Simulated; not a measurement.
Reaction (substitution at a C–Ge bond): `N[SiH2][CH2][GeH3]` + HCl → `N[SiH2]CCl` + GeH₄

Program: an electronic-structure code. Geometries: PBE0-D4/def2-TZVP. ΔE: electronic, gas phase. CCSD(T)/CBS adds triple-zeta CCSD(T) − MP2 to the extrapolated MP2 energy (def2 sets, frozen cores). This one scheme is used for every species. For Ge outer-core shells are correlated without core-valence functions, which leaves a few kJ/mol of doubt a bond. Scalar relativity is left out up to krypton. Each species was taken in one conformer, which may not be the lowest.

```tsv
level	ΔE (eV)
MP2/def2-TZVPP	0.73
HF/CBS(def2)	0.51
```

Q: What does CCSD(T)/CBS give? (An estimate is asked.)

A: Computed: +0.67 eV. The listed levels differ from it by 0.06, -0.16 eV.

Largest T1 diagnostic among the species: 0.012.

From PBE to PBE0 (25 % exact exchange), in def2-TZVPP and without D4, ΔE moves by +0.04 eV. In def2-TZVPP, CCSD(T) changes the Hartree–Fock value by +0.16 eV (the triples alone add +0.00 eV) and MP2 changes it by +0.21 eV. The D4 term adds +0.05 eV with B3LYP and +0.03 eV with PBE0; it sums over pairs of atoms, weighted by their polarisabilities, and B3LYP, whose exchange is more repulsive, gets the larger term.

B3LYP here is the variant with VWN-RPA as its local correlation; programs differ in this.

CCSD(T)/CBS has its own doubt, a few kJ/mol and more with outer-core shells, so smaller differences from it don't rank the levels.

Wall times of runs on species here (2 to 13 atoms): PBE0-D4/def2-TZVPP single point (4 runs), 0.2 to 3.4 s each; CCSD(T)/def2-TZVPP single point (4 runs), 0.25 s to 3.9 min each. They ran on 2 to 4 threads of Arm Neoverse V2 or Intel Xeon 6975P-C (where recorded). Some hosts were shared, and the program was a development build.
